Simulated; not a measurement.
The mean radii <r> (bohr) of the occupied orbitals of an atom or ion are listed with their occupations. All-electron calculation, scalar-relativistic Kohn-Sham, PBE, spin-polarised, spherical densities, finite nucleus; Fermi nuclear charge, rms radius of each element as measured or else 0.836 A^(1/3) + 0.57 fm. Program: a radial shooting solver on a logarithmic mesh with Libxc functionals.

| orbital | occ. | <r> |
|---|---|---|
| 1s up | 1 | 0.01301 |
| 1s down | 1 | 0.01301 |
| 2s up | 1 | 0.05458 |
| 2s down | 1 | 0.05458 |
| 2p up | 3 | 0.05129 |
| 2p down | 3 | 0.05129 |
| 3s up | 1 | 0.1407 |
| 3s down | 1 | 0.1407 |
| 3p up | 3 | 0.1456 |
| 3p down | 3 | 0.1456 |
| 3d up | 5 | 0.1325 |
| 3d down | 5 | 0.1325 |
| 4s up | 1 | 0.3017 |
| 4s down | 1 | 0.3016 |
| 4p up | 3 | 0.3248 |
| 4p down | 3 | 0.3248 |
| 4d up | 5 | 0.3339 |
| 4d down | 5 | 0.3337 |
| 4f up | 7 | 0.3218 |
| 4f down | 7 | 0.3215 |
| 5s up | 1 | 0.5782 |
| 5s down | 1 | 0.5779 |
| 5p up | 1 | 0.6269 |

Name the element and its charge. Open shells, if any, are filled with parallel spins first.

Answer. Z = 95, americium, charge +32: Am32+ in [Kr] 4d10 4f14 5s2 5p1. The 1s radius gives Z: for a bare nucleus <r> = (2 gamma + 1)/(2Z) with gamma = sqrt(1 - (Z/c)^2), 0.01285 bohr for Z = 95, and screening makes it slightly larger (0.01301 here). The occupations add up to 63, and the charge is Z minus that.

The calculation behind this took 0.26 s of wall time on one thread (processor not recorded).
